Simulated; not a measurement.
Family: metal phthalocyanines. All species are isolated molecules in the gas phase. Each species was relaxed from one start; no search for lower structures was made at this level. Multiplicities of some members were assumed. In the def2 sets, heavy atoms carry core potentials.

The vertical ionisation energy (Delta-SCF) from two functionals at the same geometries (PBE-D3(BJ)/def2-SVP), both: PBE-D3(BJ)/def2-SVP and B3LYP-D3(BJ)/def2-SVP. B3LYP has the VWN-RPA correlation part, as in Gaussian.

```tsv
species	PBE-D3(BJ)/def2-SVP (eV)
Ni, multiplicity 1	6.35
Zn, multiplicity 1	6.34
Mg, multiplicity 1 (Mg phthalocyanine)	6.32
Pd, multiplicity 1 (Pd phthalocyanine)	6.42
Pt, multiplicity 1 (Pt phthalocyanine)	6.44
titanyl, multiplicity 1	6.49
chloroaluminium, multiplicity 1 (chloroaluminium phthalocyanine)	6.47
chlorogallium, multiplicity 1	6.49
tin(II), multiplicity 1	6.35
F16, Zn (hexadecafluoro Zn phthalocyanine)	6.79
```

Problem. What does B3LYP-D3(BJ)/def2-SVP give for each?

Solution. 
- Ni, multiplicity 1: 6.26
- Zn, multiplicity 1: 6.24
- Mg, multiplicity 1 (Mg phthalocyanine): 6.23
- Pd, multiplicity 1 (Pd phthalocyanine): 6.33
- Pt, multiplicity 1 (Pt phthalocyanine): 6.37
- titanyl, multiplicity 1: 6.41
- chloroaluminium, multiplicity 1 (chloroaluminium phthalocyanine): 6.39
- chlorogallium, multiplicity 1: 6.41
- tin(II), multiplicity 1: 6.25
- F16, Zn (hexadecafluoro Zn phthalocyanine): 6.99
Over these rows, drawn at random from the members with no instability flagged (it was tested for open shells, ions and some series alone), PBE minus B3LYP-D3(BJ): mean +0.06 eV, from -0.20 eV to +0.10 eV.
